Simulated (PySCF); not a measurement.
A side-by-side comparison of computed properties.

First species: C₅H₁₁Cl₂FSi.
SMILES: `CC[C@](C)(CF)[SiH](Cl)Cl`

Second species: C4H10N2OSi3.
SMILES: `N#C[Si@H](C=O)/C=C\N([SiH3])[SiH3]`

Levels: PBE0/pcSseg-1 for dipole moment, HOMO energy, LUMO energy and HOMO–LUMO gap; GFN2-xTB for rotational constant A and rotational constant C. Geometries: GFN2-xTB. Each species is one conformer at its optimised geometry, gas phase, non-relativistic unless stated; the electronic structure was computed with PySCF and density fitting.

The conformers computed, where there is a choice (atom-mapped SMILES and torsion angles):
- `[CH3:1][CH2:2][C@:3]([CH3:4])([CH2:5][F:6])[SiH:7]([Cl:8])[Cl:9]`: C1–C2–C3–C4 51°, C2–C3–C5–F6 -66°, C2–C3–Si7–Cl8 178°
- `[N:1]#[C:2][Si@H:3]([CH:4]=[O:5])/[CH:6]=[CH:7]\[N:8]([SiH3:9])[SiH3:10]`: C2–Si3–C4–O5 126°, C2–Si3–C6–C7 -90°, C6–C7–N8–Si9 23°

**Question.** Which has the higher dipole moment?

**Answer.** The second: 5.46 D against 2.39 D, a difference of 3.07 D.

**Question.** Which of the two has the higher rotational constant C, and by how much?

**Answer.** The first: 0.575 GHz against 0.359 GHz, a difference of 0.216 GHz.

**Question.** Which has the higher LUMO energy?

**Answer.** The first: 0.58 eV against -1.79 eV, a difference of 2.37 eV.

**Question.** Which has the higher rotational constant A?

**Answer.** The second: 1.361 GHz against 1.177 GHz, a difference of 0.184 GHz.

**Question.** Which of the two has the higher HOMO energy, and by how much?

**Answer.** The second: -7.02 eV against -8.30 eV, a difference of 1.28 eV.

**Question.** Which of the two has the higher HOMO–LUMO gap, and by how much?

**Answer.** The first: 8.88 eV against 5.23 eV, a difference of 3.65 eV.

On the first: In atomic units the dipole is 0.94 e·bohr (1 au = 2.5417 D).

On the second: The dipole matches unit charges of opposite sign 1.14 Å apart (1 e·Å = 4.8032 D). GFN2-xTB frequencies show an imaginary mode (46i cm⁻¹), so this geometry is no minimum at that level.

Time and hardware: of two timed runs behind this (PBE0/pcSseg-1 NMR shielding; inputs of 20 atoms), the shorter took 87 s of wall time and the longer 3.5 min, on one thread of Arm Neoverse V1 or Intel Xeon at 2.5 GHz. The hosts were shared with other jobs.
